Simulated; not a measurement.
Values are calculated unless marked as measured or tabulated.
All-electron atom: Mt I in [Rn] 5f14 6d7 7s2 (a chosen configuration; the ground configuration is not known).

Code: a radial shooting solver on a logarithmic mesh with Libxc functionals. Model: Dirac Kohn-Sham, exchange-only LDA, spin-unpolarised, spherical densities, finite nucleus; open shells fill j = l - 1/2 first; Fermi nuclear charge, rms radius 6.02 fm (estimated from 0.836 A^(1/3) + 0.57 fm).

Energy parts (hartree):
part                    energy
total              -43917.3211
kinetic             60830.7749
electron-nucleus  -119943.3511
Hartree             15826.9671
exchange             -631.7120

Orbitals (lengths in bohr, moments of r in powers of bohr; r(90%) holds 90 % of the orbital's charge):
| orbital | occ. | eigenvalue (hartree) | r(90%) |
|---|---|---|---|
| 1s1/2 | 2 | -6528.607 | 0.0196 |
| 2s1/2 | 2 | -1308.639 | 0.0684 |
| 2p1/2 | 2 | -1273.959 | 0.0579 |
| 2p3/2 | 4 | -932.7176 | 0.0751 |
| 3s1/2 | 2 | -347.5730 | 0.167 |
| 3p1/2 | 2 | -330.6153 | 0.159 |
| 3p3/2 | 4 | -248.6524 | 0.190 |
| 3d3/2 | 4 | -221.8266 | 0.169 |
| 3d5/2 | 6 | -207.3228 | 0.177 |
| 4s1/2 | 2 | -97.38509 | 0.346 |
| 4p1/2 | 2 | -89.15177 | 0.344 |
| 4p3/2 | 4 | -66.06062 | 0.402 |
| 4d3/2 | 4 | -53.13942 | 0.399 |
| 4d5/2 | 6 | -49.30028 | 0.415 |
| 4f5/2 | 6 | -32.29628 | 0.399 |
| 4f7/2 | 8 | -31.17989 | 0.406 |
| 5s1/2 | 2 | -24.32650 | 0.675 |
| 5p1/2 | 2 | -20.70172 | 0.693 |
| 5p3/2 | 4 | -14.21602 | 0.813 |
| 5d3/2 | 4 | -8.91717 | 0.882 |
| 5d5/2 | 6 | -7.98573 | 0.921 |
| 6s1/2 | 2 | -4.02476 | 1.42 |
| 6p1/2 | 2 | -2.78432 | 1.54 |
| 5f5/2 | 6 | -1.84164 | 1.17 |
| 5f7/2 | 8 | -1.66093 | 1.20 |
| 6p3/2 | 4 | -1.55360 | 1.91 |
| 7s1/2 | 2 | -0.26193 | 4.05 |
| 6d3/2 | 4 | -0.22320 | 2.96 |
| 6d5/2 | 3 | -0.14366 | 3.33 |
| 7p1/2 | 0 | -0.06373 | 5.96 |
| 7p3/2 | 0 | -0.00919 | 10.6 |

The highest occupied level is 6d5/2 at -3.909 eV. Summed over all electrons, <r^2> = 83.28 bohr^2, which gives a Langevin (diamagnetic) susceptibility term of -66 x 10^-6 cm^3/mol. The electron density at the nucleus is 2.662e+07 e/bohr^3.

The run behind this took 0.21 s on one thread (processor not recorded).
